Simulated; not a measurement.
`NC([SiH3])S` + `N[SiH](N)Cl` → `N[SiH](Cl)N[SiH3]` + `NCS`  (ligand exchange at the Si–C bond)

Program: an electronic-structure code. Geometries: PBE0-D4/def2-TZVP. ΔE: electronic, gas phase. CCSD(T)/CBS adds triple-zeta CCSD(T) − MP2 to the extrapolated MP2 energy (def2 sets, frozen cores). DFT in def2-TZVPP. B3LYP here is the variant with VWN-RPA as its local correlation; programs differ in this. One conformer a species, not always the lowest.

`NC([SiH3])S`:

Cartesian coordinates in Å:
```
N -0.244 -1.454 0.395
C 0.031 -0.049 0.622
Si 0.661 0.779 -0.958
S -1.454 0.825 1.183
H 0.601 -1.953 0.142
H -0.638 -1.885 1.223
H 0.740 0.160 1.440
H 1.140 2.148 -0.643
H -0.442 0.830 -1.950
H 1.790 -0.012 -1.529
H -2.185 0.612 0.075
```

`N[SiH](N)Cl`:

Cartesian coordinates in Å:
```
N 0.468 0.977 0.964
Si -0.100 0.231 -0.453
N -0.035 -1.448 -0.219
Cl -1.979 1.060 -0.731
H 0.182 1.909 1.212
H 1.356 0.722 1.363
H 0.609 0.488 -1.728
H -0.053 -2.072 -1.009
H -0.447 -1.867 0.600
```

`N[SiH](Cl)N[SiH3]`:

```xyz
12

N    -1.521    0.292   -1.746
Si   -0.677   -0.649   -0.612
Cl   -1.683   -1.071    1.150
N     0.713    0.195   -0.096
Si    1.413    0.326    1.486
H    -1.791    1.239   -1.533
H    -2.175   -0.147   -2.375
H    -0.452   -1.962   -1.254
H     1.236    0.643   -0.836
H     0.601    1.171    2.398
H     1.595   -1.005    2.119
H     2.742    0.967    1.299
```

`NCS`:

Cartesian coordinates in Å:
```
N 0.266 -0.859 -0.698
C -0.348 0.331 -0.157
S -0.843 0.137 1.574
H 0.462 -0.738 -1.685
H 1.141 -1.060 -0.230
H -1.281 0.517 -0.693
H 0.253 1.246 -0.223
H 0.352 0.425 2.113
```

```tsv
level	ΔE (kcal/mol)	difference from CCSD(T)/CBS
PBE-D4	-11.6	2.2
r2SCAN-D4	-13.2	0.6
PBE0-D4	-12.7	1.1
B3LYP-D4	-14.0	-0.2
ωB97X-V	-13.7	0.1
ωB97M-V	-13.6	0.2
B2PLYP	-14.1	-0.3
PBE	-11.6	2.2
r2SCAN	-13.2	0.6
PBE0	-12.7	1.1
B3LYP	-14.0	-0.2
HF/def2-TZVPP	-17.2	-3.4
MP2/def2-TZVPP	-13.9	-0.1
SCS-MP2/def2-TZVPP	-14.7	-0.9
CCSD/def2-TZVPP	-14.5	-0.7
CCSD(T)/def2-TZVPP	-14.0	-0.2
HF/def2-QZVPP	-17.5	-3.7
MP2/def2-QZVPP	-13.9	-0.1
SCS-MP2/def2-QZVPP	-14.7	-0.9
HF/CBS(def2)	-17.5	-3.7
MP2/CBS(def2)	-13.8	0.0
CCSD/CBS(def2)	-14.3	-0.5
CCSD(T)/CBS	-13.8	0
```

Largest T1 diagnostic among the species: 0.011.

From PBE to PBE0 (25 % exact exchange), in def2-TZVPP and without D4, ΔE moves by −1.1 kcal/mol. In def2-TZVPP, CCSD(T) changes the Hartree–Fock value by +3.2 kcal/mol (the triples alone add +0.5 kcal/mol) and MP2 changes it by +3.3 kcal/mol.

CCSD(T)/CBS has its own doubt, a few kJ/mol and more with outer-core shells, so smaller differences from it don't rank the levels.

Wall-clock times of runs on species here (8 to 12 atoms): PBE-D4/def2-TZVPP single point (4 runs), 1.6 to 3.7 s each on 2 to 4 threads; r2SCAN-D4/def2-TZVPP single point (4 runs), 3.3 to 7.5 s each on 2 to 4 threads; B97M-V/def2-TZVPP single point (2 runs), 6 to 13 s each on 2 threads; wB97M-V/def2-TZVPP single point (4 runs), 7 to 17 s each on 2 to 4 threads; PBE0-D4/def2-TZVP relaxation (4 runs), 16 to 90 s each on 2 to 4 threads; CCSD(T)/def2-TZVPP single point (4 runs), 24 s to 3.3 min each on 2 to 4 threads. They ran on various AMD EPYC and Arm Neoverse processors (where recorded). Some hosts were shared, so the times are rough. The program was a development build.
